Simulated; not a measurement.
Reactions of C3H6BCl (`C=CB(C)Cl`).

Isolated molecules relaxed with PBE0-D4/def2-TZVP; ΔE leaves out vibrations. CBS: MP2 limit from def2 TZ/QZ plus the TZ coupled-cluster correction, frozen cores. DFT in def2-TZVPP. For Se outer-core shells are correlated without core-valence functions, which leaves a few kJ/mol of doubt a bond. Scalar relativity is left out up to krypton. One conformer a species, not always the lowest.

| reaction | CCSD(T)/CBS(def2) (kJ/mol) |
| --- | --- |
| `C=CB(C)Cl` + `CC(C)CN` → `CB(Cl)CN` + `C=CC(C)C` | 16 |
| `C=CB(C)Cl` + `N=C[SeH]` → `C=C[Se]C=N` + `CBCl` | 56 |
| `C=CB(C)Cl` + H₂Se → `C[SeH]` + `C=CBCl` | 55 |
| `C=CB(C)Cl` + `[SiH3]C=S` → `C=CC([SiH3])=S` + `CBCl` | 27 |
| `C=CB(C)Cl` + `CN[SiH2]N` → `CN[SiH2]NC` + `C=CBCl` | ? |

Q: Fill in the missing values. (Best estimate.)

A: Computed: `C=CB(C)Cl` + `CN[SiH2]N` → `CN[SiH2]NC` + `C=CBCl`: +88.6 kJ/mol.

Largest T1 diagnostic: 0.017, for `C=CC([SiH3])=S`.

Wall times of runs on species here: CCSD(T)/def2-TZVPP single point (14 runs), 1.4 s to 19 min each. They ran on 2 to 4 threads of various AMD EPYC and Arm Neoverse processors (where recorded). Some shared hosts; development build.
